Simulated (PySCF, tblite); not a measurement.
Isomers of C5H7FO2. Computed with GFN2-xTB (tblite): harmonic, unscaled wavenumbers at the GFN2-xTB geometry, gas phase. Errors from tens to a few hundred cm⁻¹ against measured bands are possible. One conformer each.

Electronic energies: PBE0/pcSseg-1 single points on the GFN2-xTB geometries (PySCF, gas phase).

```csv
SMILES,"electronic energy, lowest = 0 (kJ/mol)"
C=CO/C(=C/F)OC,221.3
CO/C(C)=C\C(=O)F,15.7
CO[C@@H]1C[C@H]1C(=O)F,50.7
O=C1C[C@H](CCF)O1,0.0
C/C=C(/OC)C(=O)F,40.6
CC(=C=O)O[C@H](C)F,115.5
FCOC1=CCCO1,101.0
```

Task: How do GFN2-xTB zero-point energies change the relative energies?

Result: 
| SMILES | ZPE (kJ/mol) | of it from modes above 1550 cm⁻¹ | electronic (kJ/mol) | with ZPE, lowest = 0 (kJ/mol) | lowest mode (cm⁻¹) | rings |
| --- | --- | --- | --- | --- | --- | --- |
| O=C1C[C@H](CCF)O1 | 301.2 | 136.5 | 0.0 | 0.0 | 55 | 1 |
| CO/C(C)=C\C(=O)F | 293.7 | 147.3 | 15.7 | 8.1 | 65 | 0 |
| C/C=C(/OC)C(=O)F | 293.2 | 146.8 | 40.6 | 32.6 | 34 | 0 |
| CO[C@@H]1C[C@H]1C(=O)F | 295.7 | 137.7 | 50.7 | 45.1 | 57 | 1 |
| FCOC1=CCCO1 | 299.5 | 134.7 | 101.0 | 99.2 | 25 | 1 |
| CC(=C=O)O[C@H](C)F | 291.8 | 139.8 | 115.5 | 106.0 | 32 | 0 |
| C=CO/C(=C/F)OC | 289.9 | 149.3 | 221.3 | 210.0 | 29 | 0 |

The zero-point energies span 11.3 kJ/mol, from `C=CO/C(=C/F)OC` to `O=C1C[C@H](CCF)O1`. The order is unchanged.

Task: And how do the electronic energies of GFN2-xTB itself compare?

Result: `O=C1C[C@H](CCF)O1` 0.0; `CO/C(C)=C\C(=O)F` 30.8; `C/C=C(/OC)C(=O)F` 60.7; `CO[C@@H]1C[C@H]1C(=O)F` 52.8; `FCOC1=CCCO1` 27.1; `CC(=C=O)O[C@H](C)F` 89.3; `C=CO/C(=C/F)OC` 146.8 kJ/mol, lowest = 0. Against the energies above, taken from the same isomer `O=C1C[C@H](CCF)O1`, the largest difference is 74.5 kJ/mol.

Task: What do entropy and thermal enthalpy add at 298.15 K and 1 bar (rigid rotor, harmonic oscillator, one conformer each)?

Result: 
```tsv
SMILES	point group	symmetry number	S (J/(mol K))	H − H(0) (kJ/mol)	ZPE + H − H(0) − TS (kJ/mol)
O=C1C[C@H](CCF)O1	C1	1	368.5	22.66	214.0
CO/C(C)=C\C(=O)F	Cs	1	390.1	26.18	203.5
CO[C@@H]1C[C@H]1C(=O)F	C1	1	381.1	24.57	206.6
CC(=C=O)O[C@H](C)F	C1	1	408.5	27.93	197.9
C=CO/C(=C/F)OC	Cs	1	403.5	27.05	196.6
```

Not tabulated: `C/C=C(/OC)C(=O)F` (point group not settled); `FCOC1=CCCO1` (lowest mode only 25 cm⁻¹).

Wall time of the runs with 15 atoms in the input, where recorded: PBE0/pcSseg-1 NMR shielding in PySCF (7 runs), 11 to 81 s each. They ran on one thread of various AMD EPYC and Arm Neoverse processors (where recorded). The times give a sense of scale. Some hosts were shared, so the times are rough.
